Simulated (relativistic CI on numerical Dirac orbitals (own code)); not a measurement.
## Charge states of neptunium

Method of calculation: Dirac-Coulomb-Breit CI, orbitals from a KLI potential per configuration, QED by a radiative potential, valence Slater integrals scaled by 0.9 (own radial code, finite nucleus).

Each species is treated in one configuration, given outside its closed core. Radial values are for the open shell of highest l, unscaled and averaged over j; ζ includes the Breit term. Labels give the leading LS character, summed over repeated terms.

```csv
Ion,Configuration,Its lowest level,LS weight (%),Next level,E (cm⁻¹),⟨r⟩ (bohr),⟨r²⟩ (bohr²),ζ (cm⁻¹)
Np²⁺,5f5,6H°_5/2,81,6H°_7/2,2050.3,1.468,2.689,1728
Np³⁺,5f4,5I_4,87,5I_5,3409,1.362,2.246,1928
Np⁴⁺,5f3,4I°_9/2,86,4I°_11/2,5351.2,1.288,1.973,2131
Np⁵⁺,5f2,3H_4,89,3F_2,6330.3,1.23,1.778,2336
Np⁶⁺,5f,2F°_5/2,100,2F°_7/2,8939.8,1.182,1.63,2544
Np⁷⁺,4f14 5d10 5f 6s2 6p5,3D_1,100,3D_2,7039.2,1.158,1.555,2576
Np⁸⁺,4f14 5d10 5f 6s2 6p4,J = 5/2 (mixed),47,4F°_7/2,2780.4,1.135,1.49,2608
Np⁹⁺,4f14 5d10 5f 6s2 6p3,J = 3 (mixed),33,J = 2 (mixed),5998.7,1.115,1.432,2640
Np¹⁰⁺,4f14 5d10 5f 6s2 6p2,J = 5/2 (mixed),35,J = 7/2 (mixed),13360,1.096,1.379,2674
Np¹¹⁺,4f14 5d10 6s2 6p2,3P_0,73,3P_1,113050,1.462,2.374,83630
Np¹²⁺,4f14 5d10 6s2 6p,2P°_1/2,100,2P°_3/2,130400,1.441,2.304,86910
Np¹³⁺,4f14 5d10 6s2,1S_0,100,,,,,
Np¹⁴⁺,4f14 5d10 6s,2S_1/2,100,,,1.248,1.726,
Np¹⁵⁺,4f14 5d10,1S_0,100,,,,,
Np¹⁶⁺,4f14 5d9,2D_5/2,100,2D_3/2,77702,0.8104,0.7386,31040
Np¹⁷⁺,4f14 5d8,3F_4,89,J = 2 (mixed),14751,0.8016,0.7222,31930
Np¹⁸⁺,4f14 5d7,4F_9/2,63,J = 3/2 (mixed),20745,0.7931,0.7066,32830
Np¹⁹⁺,4f14 5d6,J = 4 (mixed),39,J = 2 (mixed),12753,0.7848,0.6917,33740
Np²⁰⁺,4f14 5d5,J = 5/2 (mixed),28,J = 5/2 (mixed),62861,0.7768,0.6775,34650
Np²¹⁺,4f14 5d4,3P_0,58,5D_1,71829,0.769,0.6638,35580
Np²²⁺,4f14 5d3,J = 3/2 (mixed),49,4F_5/2,75454,0.7614,0.6507,36500
Np²³⁺,4f14 5d2,3F_2,75,3P_0,37491,0.754,0.6381,37440
Np²⁴⁺,4f14 5d,2D_3/2,100,2D_5/2,96175,0.7467,0.6259,38380
Np²⁵⁺,4f14,1S_0,100,,,,,
```

With one configuration, terms of near-neutral atoms and ions can be 10 to 25 % off, and close levels can change places.

At low charge ζ of a weakly bound d or f electron comes out too small.

Time and hardware: 24 timed runs behind this took 0.09 to 0.21 s of wall time each (median 0.11 s), on one thread (processor not recorded).
